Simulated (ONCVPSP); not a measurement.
Building the ONCV potential for krypton (Kr) (PBEsol, scalar-relativistic).

ONCVPSP 4.0.1 input, shortened (lines: element, Z, core and valence counts, functional; n l f; lmax; l rc ep ncon nbas qcut; lloc lpopt rc5 dvloc0; l nproj debl; icmod fcfact rcfact), PBEsol, scalar-relativistic:

```
  Kr 36.00    5    3  -116133      upf
    1    0    2.00
    2    0    2.00
    2    1    6.00
    3    0    2.00
    3    1    6.00
    3    2   10.00
    4    0    2.00
    4    1    6.00
    3
    0    1.10    0.00    4    8    7.30
    1    1.20    0.00    4    8    6.80
    2    0.55    0.00    4    8   19.90
    3    1.00    0.02    5    8   11.10
    2    5    0.55    0.00
    0    2    1.00
    1    2    3.70
    2    0    2.90
    3    2    3.30
    3    4.50    1.15
```

All-electron outer shells of the reference configuration (PBEsol, scalar-relativistic, ld1.x):

```tsv
shell	level (eV)	outermost node (bohr)	outermost maximum (bohr)
3s	-263.51	0.22	0.47
3p	-194.95	0.20	0.46
3d	-81.40	–	0.41
4s	-23.04	0.64	1.34
4p	-9.24	0.67	1.55
```

(1) Is a potential produced?

Answers

(1) No. ONCVPSP 4.0.1 stopped with "optimize: ERROR ps0norm > uunorm, code will stop": the continuity conditions at rc already need more norm inside rc than the all-electron wave has, so norm conservation cannot be met. It happened in the s channel.

Cost: the ONCVPSP run behind this lasted 0.31 s of wall time on one thread (processor not recorded).
